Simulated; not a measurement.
Correlation energies from several functionals, in hartree. Species: He+ 1s1; Am2+ [Rn] 5f7; Se4+ [Ar] 3d10 4s2; Hg+ [Xe] 4f14 5d10 6s1; Ac+ [Rn] 7s2. Calculated with a radial shooting solver on a logarithmic mesh with Libxc functionals: non-relativistic Kohn-Sham, LDA (Slater exchange, Perdew-Wang correlation), spin-polarised, spherical densities, point nucleus. Every spin shell is full or empty, so the densities are truly spherical. Functionals are evaluated on that one density, not self-consistently.

functional         He+     Am2+     Se4+      Hg+      Ac+
PW92         -0.029195  -9.9570  -2.8616  -8.2784  -9.2526
PZ           -0.029318  -9.9608  -2.8588  -8.2845  -9.2642
Wigner               0  -4.9739  -1.6154  -4.2709  -4.7475
PBEsol      -0.0083597  -6.6254  -1.7122  -5.4560  -6.1117
P86          0.0022520  -6.6550  -1.7029  -5.4741  -6.1489
TPSS                 0  -5.9365  -1.4979  -4.8727  -5.4600
revTPSS              0  -5.9803  -1.5185  -4.9128  -5.5072
SCAN                 0  -5.9952  -1.5054  -4.9104  -5.5129

Timing: 5 timed runs behind this took 0.11 to 0.47 s of wall time each (median 0.41 s), on one thread of Intel Xeon Platinum 8259CL. The hosts were shared, so the times are rough.
